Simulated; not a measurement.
Species: Sg. Configuration: [Rn] 5f14 6d4 7s2. Calculated with a radial shooting solver on a logarithmic mesh with Libxc functionals: Dirac Kohn-Sham, PBE, spin-unpolarised, spherical densities, finite nucleus; open shells are shared between the two j in proportion to 2j + 1; Fermi nuclear charge, rms radius 5.97 fm (estimated from 0.836 A^(1/3) + 0.57 fm).

Unscreened Slater integrals over Kohn-Sham orbitals (hartree). Large and small components are both included.

integral,value
"F0(6d5/2,6d5/2)",0.37020
"F2(6d5/2,6d5/2)",0.18673
"F4(6d5/2,6d5/2)",0.12121
"F0(6d5/2,6d3/2)",0.38797
"F2(6d5/2,6d3/2)",0.19595
"G2(6d5/2,6d3/2)",0.19498
"G4(6d5/2,6d3/2)",0.12705
"F0(6d5/2,7s1/2)",0.32604
"G2(6d5/2,7s1/2)",0.13408
"F0(6d5/2,5f7/2)",0.48295
"F2(6d5/2,5f7/2)",0.12618
"F4(6d5/2,5f7/2)",0.060491
"G1(6d5/2,5f7/2)",0.049592
"G3(6d5/2,5f7/2)",0.040640
"G5(6d5/2,5f7/2)",0.031613
"F0(6d3/2,6d3/2)",0.40840
"F2(6d3/2,6d3/2)",0.20858
"F0(6d3/2,7s1/2)",0.33687
"G2(6d3/2,7s1/2)",0.12417
"F0(6d3/2,5f7/2)",0.52460
"F2(6d3/2,5f7/2)",0.15035
"G3(6d3/2,5f7/2)",0.052904
"G5(6d3/2,5f7/2)",0.040835
"F0(7s1/2,7s1/2)",0.30093
"F0(7s1/2,5f7/2)",0.38633
"G3(7s1/2,5f7/2)",0.016181
"F0(5f7/2,5f7/2)",1.0340
"F2(5f7/2,5f7/2)",0.51924
"F4(5f7/2,5f7/2)",0.34242
"F6(5f7/2,5f7/2)",0.25289

The calculation behind this took 0.29 s of wall time on one thread (processor not recorded).
